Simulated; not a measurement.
The numbers below are computed, except where a source is named.
All-electron atom: Sm+ in [Kr] 4d10 4f6.5 5s1.5 5p6 6s1 (fractional occupations, a model configuration).

Level of theory: scalar-relativistic Kohn-Sham, PBE, spin-polarised, spherical densities, point nucleus; open shells are filled with parallel spins first (spin-orbit coupling, left out, can overturn this in heavy ions) (a radial shooting solver on a logarithmic mesh with Libxc functionals).

Energy parts (hartree):
| part | energy |
|---|---|
| total | -10426.5364 |
| kinetic | 11146.0636 |
| electron-nucleus | -25373.9076 |
| Hartree | 4036.8341 |
| exchange-correlation | -235.5266 |

Orbitals (lengths in bohr, moments of r in powers of bohr; <r^-3> diverges for s and p1/2; r(max) is where P^2 peaks; r(90%) holds 90 % of the orbital's charge):
| orbital | occ. | eigenvalue (hartree) | <r^2> | r(90%) | r(max) | <r^-3> |
|---|---|---|---|---|---|---|
| 1s up | 1 | -1715.634 | 0.0007047 | 0.0411 | 0.01449 | - |
| 1s down | 1 | -1715.632 | 0.0007047 | 0.0411 | 0.01449 | - |
| 2s up | 1 | -280.4692 | 0.01111 | 0.150 | 0.08214 | - |
| 2s down | 1 | -280.4670 | 0.01111 | 0.150 | 0.08214 | - |
| 2p up | 3 | -250.1909 | 0.008917 | 0.139 | 0.06635 | 10170 |
| 2p down | 3 | -250.1890 | 0.008916 | 0.139 | 0.06635 | 10170 |
| 3s up | 1 | -61.57527 | 0.07429 | 0.374 | 0.2337 | - |
| 3s down | 1 | -61.50297 | 0.07417 | 0.374 | 0.2336 | - |
| 3p up | 3 | -52.11118 | 0.07440 | 0.379 | 0.2291 | 2101 |
| 3p down | 3 | -52.03920 | 0.07426 | 0.379 | 0.2289 | 2105 |
| 3d up | 5 | -39.29904 | 0.06281 | 0.360 | 0.1878 | 285.2 |
| 3d down | 5 | -39.24343 | 0.06264 | 0.360 | 0.1876 | 285.8 |
| 4s up | 1 | -12.42595 | 0.3794 | 0.833 | 0.5396 | - |
| 4s down | 1 | -12.24313 | 0.3790 | 0.832 | 0.5394 | - |
| 4p up | 3 | -9.32069 | 0.4291 | 0.894 | 0.5634 | 461.1 |
| 4p down | 3 | -9.13708 | 0.4286 | 0.893 | 0.5630 | 461.1 |
| 4d up | 5 | -4.96688 | 0.5252 | 1.01 | 0.5883 | 51.76 |
| 4d down | 5 | -4.78136 | 0.5253 | 1.01 | 0.5877 | 51.76 |
| 5s up | 1 | -1.85540 | 2.224 | 2.03 | 1.260 | - |
| 5s down | 0.5 | -1.72440 | 2.302 | 2.07 | 1.274 | - |
| 5p up | 3 | -1.11326 | 3.091 | 2.42 | 1.430 | 61.71 |
| 5p down | 3 | -1.00940 | 3.246 | 2.49 | 1.456 | 57.05 |
| 4f up | 6.5 | -0.33834 | 1.410 | 1.79 | 0.6180 | 6.040 |
| 6s up | 1 | -0.32550 | 16.59 | 5.57 | 3.392 | - |
| 5d up | 0 | -0.28659 | 9.112 | 4.37 | 2.076 | 2.702 |
| 5d down | 0 | -0.22832 | 9.722 | 4.50 | 2.163 | 2.337 |
| 6p up | 0 | -0.20640 | 26.90 | 7.12 | 4.269 | 5.908 |
| 4f down | 0 | -0.17270 | 1.891 | 2.08 | 0.6199 | 5.591 |

The highest occupied level is 6s up at -8.857 eV. Spin moment in Bohr magnetons: 8. Summed over all electrons, <r^2> = 58.03 bohr^2, which gives a Langevin (diamagnetic) susceptibility term of -46 x 10^-6 cm^3/mol.

Run time: the run behind this needed 0.32 s of wall time on one thread (processor not recorded).
